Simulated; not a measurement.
Md, configuration [Rn] 5f13 7s2 (the NIST ground configuration).

Method: Dirac Kohn-Sham, BLYP, spin-unpolarised, spherical densities, point nucleus; open shells fill j = l - 1/2 first; computed with a radial shooting solver on a logarithmic mesh with Libxc functionals.

Energy parts (hartree):
total: -35859.5775
kinetic: 46890.8302
electron-nucleus: -95364.5598
Hartree: 13188.4818
exchange-correlation: -574.3296

Orbitals (lengths in bohr, moments of r in powers of bohr):
orbital  occ.  eigenvalue (hartree)   <1/r>      <r>
1s1/2       2             -5374.698   148.2  0.01177
2s1/2       2             -1041.171   38.28  0.04852
2p1/2       2             -1006.165   38.06  0.03875
2p3/2       4             -779.3637   25.42  0.05031
3s1/2       2             -270.2240   13.71   0.1271
3p1/2       2             -254.4562   13.57   0.1188
3p3/2       4             -200.9190   10.21   0.1394
3d3/2       4             -177.1914   10.11   0.1196
3d5/2       6             -167.0116   9.509   0.1255
4s1/2       2             -72.32841   5.869   0.2741
4p1/2       2             -65.06326   5.743   0.2712
4p3/2       4             -50.46390   4.592   0.3104
4d3/2       4             -39.30989   4.421   0.3037
4d5/2       6             -36.74017   4.208   0.3149
4f5/2       6             -22.03898   3.973   0.2971
4f7/2       8             -21.32090   3.893   0.3024
5s1/2       2             -16.62951   2.667   0.5558
5p1/2       2             -13.62688   2.549   0.5723
5p3/2       4              -9.80942   2.105   0.6546
5d3/2       4              -5.49712   1.886   0.7141
5d5/2       6              -4.93646   1.799   0.7422
5f5/2       6              -0.22554   1.264    1.073
5f7/2       7              -0.14712   1.216    1.124
6s1/2       2              -2.25596   1.100    1.230
6p1/2       2              -1.36817  0.9706    1.376
6p3/2       4              -0.79781  0.7692    1.680
7s1/2       2              -0.14828  0.3308    3.793

The highest occupied level is 5f7/2 at -4.003 eV. The density falls to 0.001 e/bohr^3 at r = 4.97 bohr. Summed over all electrons, <r^2> = 86.47 bohr^2, which gives a Langevin (diamagnetic) susceptibility term of -68.5 x 10^-6 cm^3/mol.

The calculation behind this took 0.26 s on one thread of Arm Neoverse V1. The host was shared, so the time is rough.
